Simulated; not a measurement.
A nudged elastic band was laid between two geometries of CH5InS (8 atoms, charge 0, multiplicity 1).

These are results of an electronic-structure code, RKS PBE-D4/def2-SVP, not measurements.

- movable images: 5
- climbing image: yes
- spring: 5.0 eV/Å²
- optimiser: quadratic models (default)
- start path: through a guess of the saddle point
- force threshold: 0.03 eV/Å
- iteration limit: 60
- end points: relaxed

Initial state:

```xyz
8
Properties=species:S:1:pos:R:3
In -0.146 0.314 -0.670
H -0.399 1.590 -1.828
S -0.404 -1.949 -1.555
H -0.701 -1.517 -2.812
C 0.353 0.377 1.442
H -0.522 0.750 2.011
H 1.201 1.069 1.609
H 0.618 -0.634 1.803
```

Final state:

```xyz
8
Properties=species:S:1:pos:R:3
In -0.060 -1.139 0.016
H -0.535 1.274 -2.684
S -0.502 -2.624 -1.582
H -0.573 0.505 -2.662
C 0.364 0.314 1.539
H -0.585 0.780 1.862
H 1.039 1.082 1.117
H 0.851 -0.191 2.394
```

(1) What changes between the two ends?

(2) Give the energies along the band, and the barrier.

(3) What is the geometry of the highest image?

(4) What are the harmonic wavenumbers there?

## Answers

(1) Bonds broken: In1–H2, S3–H4. Bonds formed: H2–H4. CH5InS becomes CH3InS + H2.

(2) The forces met the threshold. The highest image is number 3 of 0 to 6, 169.1 kJ/mol above the first end and 105.3 kJ/mol above the last; the last end lies 63.8 kJ/mol above the first. A vibrational analysis at the climbing image gives one clearly imaginary mode, 1324i cm⁻¹: a first-order saddle point. The orbitals stay closed-shell, which can raise the energy where a bond breaks towards radicals; this wasn't checked here.

```
image  path coordinate (Å)  energy (kJ/mol)  In1–H2 (Å)  S3–H4 (Å)  H2–H4 (Å)
    0                 0.00              0.0        1.74       1.36       3.27
    1                 0.75             11.1        1.75       1.36       2.74
    2                 1.50             57.7        1.78       1.38       1.95
    3                 2.25            169.1        2.08       1.75       1.07
    4                 2.85             97.2        2.56       2.36       0.79
    5                 3.45             67.4        3.10       2.90       0.77
    6                 4.05             63.8        3.65       3.31       0.77
```

(3) 
```xyz
8
Properties=species:S:1:pos:R:3
In -0.101 -0.571 -0.374
H -0.449 0.720 -1.965
S -0.560 -1.997 -2.180
H -0.566 -0.258 -2.372
C 0.364 0.402 1.496
H -0.558 0.883 1.873
H 1.138 1.168 1.300
H 0.733 -0.347 2.221
```

(4) 1324i, 53, 93, 112, 380, 497, 701, 704, 734, 1006, 1127, 1359, 1373, 1373, 1448, 2995, 3119, 3124 cm⁻¹.

Run time: 41 s on 2 threads of AMD EPYC 9R45 96-Core Processor (Zen 5), on a shared host, peak memory 0.14 GiB.
